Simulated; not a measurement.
Consider the ligand exchange at a B–C bond: `BC(=O)CO` + `C=CS` → `BSC=C` + `O=CCO`.

Program: an electronic-structure code. Geometries: PBE0-D4/def2-TZVP. ΔE: electronic, gas phase. CCSD(T)/CBS is the MP2 limit (def2-TZVPP, def2-QZVPP) plus CCSD(T) − MP2 in def2-TZVPP, frozen cores. This one scheme is used for every species. DFT in def2-TZVPP. B3LYP here is the variant with VWN-RPA as its local correlation; programs differ in this. Each species was taken in one conformer, which may not be the lowest. Close contacts that the SMILES don't draw, and that count in the energies: O···B 1.73 Å in `BC(=O)CO`.

`BC(=O)CO`:

Cartesian coordinates in Å:
```
B 1.046 -0.299 0.543
C 0.508 -0.027 -0.943
O 0.916 0.057 -2.066
C -0.951 0.138 -0.479
O -0.640 -0.191 0.917
H 1.399 -1.402 0.848
H 1.578 0.623 1.105
H -1.342 1.153 -0.571
H -1.666 -0.589 -0.863
H -0.847 0.537 1.511
```

`C=CS`:

Cartesian coordinates in Å:
```
C -0.009 0.945 0.640
C 0.055 -0.260 0.089
S -0.254 -0.567 -1.607
H -0.257 1.832 0.068
H 0.191 1.071 1.697
H 0.305 -1.132 0.683
H -0.030 -1.888 -1.570
```

`BSC=C`:

Z-matrix (Å, degrees):
```
B
S 1 1.756
H 1 1.193 2 120.8
H 1 1.191 2 116.0 3 180.0
C 2 1.756 1 104.8 3 0.0
C 5 1.325 2 122.4 1 -179.7
H 5 1.085 2 115.3 1 0.4
H 6 1.084 5 122.0 2 0.0
H 6 1.083 5 120.5 2 -180.0
```

`O=CCO`:

Cartesian coordinates in Å:
```
O -1.390 0.948 0.379
C -0.299 0.559 0.705
C 0.501 -0.358 -0.166
O -0.164 -0.677 -1.340
H 0.162 0.861 1.665
H 1.467 0.133 -0.366
H 0.734 -1.259 0.425
H -1.011 -0.207 -1.302
```

CCSD(T)/CBS gives -105.3 kJ/mol.

Question: Another level gave -106.4 kJ/mol. Which?
A. PBE-D4/def2-TZVPP
B. B3LYP-D4/def2-TZVPP
C. HF/def2-TZVPP
D. LC-ωPBE/def2-TZVPP

Answer: B. B3LYP-D4 -106.4, LC-ωPBE -94.2, PBE-D4 -100.1, HF/def2-TZVPP -120.2 kJ/mol.

Largest T1 diagnostic among the species: 0.014.

At CCSD(T), def2-SVP lies +3.8 kJ/mol from the extrapolated value and def2-TZVPP +2.0 kJ/mol. Leaving LDA and LC-ωPBE aside and taking each functional with its dispersion term where it has one, the values, not all of them listed here, spread over 11.7 kJ/mol, from BHLYP-D4 to ωB97M-V. LDA lies +9.6 kJ/mol from PBE without D4.

CCSD(T)/CBS has its own doubt, a few kJ/mol and more with outer-core shells, so smaller differences from it don't rank the levels.

Wall times of runs on species here (7 to 10 atoms): PBE-D4/def2-TZVPP single point (4 runs), 0.7 to 3.6 s each on 2 to 4 threads; PBE0-D4/def2-TZVPP single point (4 runs), 0.75 to 3.9 s each on 2 to 4 threads; B3LYP-D4/def2-TZVPP single point (4 runs), 0.9 to 7 s each on 2 to 4 threads; wB97M-V/def2-TZVPP single point (4 runs), 2.1 to 17 s each on 2 to 4 threads; CCSD(T)/def2-TZVPP single point (4 runs), 6 s to 3.3 min each on 2 to 4 threads; CCSD(T)/def2-QZVPP single point, 5.6 min on 4 threads. They ran on various AMD EPYC, Arm Neoverse and Intel Xeon processors. The hosts were shared, and the program was a development build.
